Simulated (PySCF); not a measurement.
# Two-component Hartree-Fock for Sg⁷⁶⁺ (seaborgium, charge +76)

Start: [Ar] 3d10 4s2. Calculated with PySCF 2.14 in an uncontracted even-tempered set (15 s from 17 bohr⁻², ratio 2.8; 14 p from 22 bohr⁻², ratio 2.8; 8 d from 39 bohr⁻², ratio 2.8; 4 f from 85 bohr⁻², ratio 3): generalised Hartree-Fock with the X2C-1e Hamiltonian and a Gaussian nucleus; one run each with spin-orbit coupling (SO) switched off, then screened by Boettger's factors.

```json
{"spinor shell": "1s1/2", "electrons": "2", "ε, spin-free (eV)": "-171483.8", "ε, screened SO (eV)": "-171290.3", "weight of nominal j (screened SO)": "1.000", "rms radius, screened SO (bohr)": "0.0120"}
{"spinor shell": "2s1/2", "electrons": "2", "ε, spin-free (eV)": "-38488.0", "ε, screened SO (eV)": "-38429.3", "weight of nominal j (screened SO)": "1.000", "rms radius, screened SO (bohr)": "0.0490"}
{"spinor shell": "2p1/2", "electrons": "2", "ε, spin-free (eV)": "-31325.5", "ε, screened SO (eV)": "-37430.5", "weight of nominal j (screened SO)": "1.000", "rms radius, screened SO (bohr)": "0.0404"}
{"spinor shell": "2p3/2", "electrons": "4", "ε, spin-free (eV)": "-31325.5", "ε, screened SO (eV)": "-29440.6", "weight of nominal j (screened SO)": "1.000", "rms radius, screened SO (bohr)": "0.0519"}
{"spinor shell": "3s1/2", "electrons": "2", "ε, spin-free (eV)": "-13911.4", "ε, screened SO (eV)": "-13895.2", "weight of nominal j (screened SO)": "1.000", "rms radius, screened SO (bohr)": "0.125"}
{"spinor shell": "3p1/2", "electrons": "2", "ε, spin-free (eV)": "-11932.4", "ε, screened SO (eV)": "-13453.6", "weight of nominal j (screened SO)": "1.000", "rms radius, screened SO (bohr)": "0.117"}
{"spinor shell": "3p3/2", "electrons": "4", "ε, spin-free (eV)": "-11932.4", "ε, screened SO (eV)": "-11444.6", "weight of nominal j (screened SO)": "1.000", "rms radius, screened SO (bohr)": "0.138"}
{"spinor shell": "3d3/2", "electrons": "4", "ε, spin-free (eV)": "-10592.9", "ε, screened SO (eV)": "-10816.7", "weight of nominal j (screened SO)": "1.000", "rms radius, screened SO (bohr)": "0.118"}
{"spinor shell": "3d5/2", "electrons": "6", "ε, spin-free (eV)": "-10592.9", "ε, screened SO (eV)": "-10442.0", "weight of nominal j (screened SO)": "1.000", "rms radius, screened SO (bohr)": "0.123"}
{"spinor shell": "4s1/2", "electrons": "2", "ε, spin-free (eV)": "-6807.4", "ε, screened SO (eV)": "-6803.7", "weight of nominal j (screened SO)": "1.000", "rms radius, screened SO (bohr)": "0.258"}
```

| quantity | spin-free | screened SO |
| --- | --- | --- |
| E (hartree) | -34731.37769 | -34957.81125 |
| M_J | 0 | 0 |
| ⟨J²⟩ | 0.000 | 0.000 |
| ⟨L²⟩ | 0.000 | 0.348 |
| ⟨S²⟩ | 0.000 | 0.348 |

Breit and QED terms are absent; they matter most for the inner s and p1/2 levels.

Densities and radii are taken from the X2C orbitals without a picture-change correction, which distorts them close to the nucleus.

Without spin-orbit coupling the j labels of p, d and f shells carry no meaning; the spin-free column gives the mean over the occupied spinors of each nl shell.
